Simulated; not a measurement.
## Redistribution: C3H4BrF + C2H4F2 → C3H4F2 + C2H4BrF

Species: C3H4BrF `FC/C=C\Br`, singlet; C2H4F2 (1,1-difluoroethane) `CC(F)F`, singlet; C3H4F2 `F/C=C\CF`, singlet; C2H4BrF `CC(F)Br`, singlet. The partners trade Br for F; both sit on C, so the bond types are kept.

Shapes, held fixed at every level: PBE0-D4/def2-TZVP. Flexible molecules stand in one conformer, not always the lowest. Programs: an electronic-structure code. Electronic energies: no zero-point or thermal term.

| level | kind | ΔE (kJ/mol) | less CCSD(T)/def2-TZVPP | core time (sum over the molecules) |
| --- | --- | --- | --- | --- |
| PBE-D4/def2-TZVPP | GGA | +25.7 | -8.3 | 22 s |
| r2SCAN-D4/def2-TZVPP | meta-GGA | +28.5 | -5.5 | 43 s |
| B3LYP-D4/def2-TZVPP | global hybrid | +27.8 | -6.2 | 34 s |
| wB97M-V/def2-TZVPP | range-separated hybrid | +29.8 | -4.2 | 89 s |
| wB97X-V/def2-TZVPP | range-separated hybrid | +30.3 | -3.7 | 65 s |
| CCSD/def2-TZVPP | coupled cluster or CI | +34.5 | +0.5 | – |
| CCSD(T)/def2-TZVPP | coupled cluster or CI | +34.0 | 0.0 | 16 min |

The highest level, CCSD(T)/def2-TZVPP, gives ΔE = +34.0 kJ/mol; the levels span +25.7 to +34.5. The column of differences is taken from that level and isn't an error. No measured value is set beside it here. Relativity is left out for Br unless named. Correlated rows may include outer-core shells of Br, which these sets cover unevenly. Core time is wall time times threads, on shared x86 and Arm servers, and rough.

Cost: 27 timed runs behind this (inputs of 8 to 9 atoms) took 2.3 s to 3.1 min of wall time each (median 7 s), on 2 to 4 threads of Arm Neoverse V2 (where recorded). Of these: PBE-D4/def2-TZVPP single point (4 runs), 2.3 to 3.6 s each; CCSD(T)/def2-TZVPP single point (4 runs), 63 s to 3.1 min each. Each time covers all that its run computed. Some hosts were shared, so the times are rough. The program was a development build.
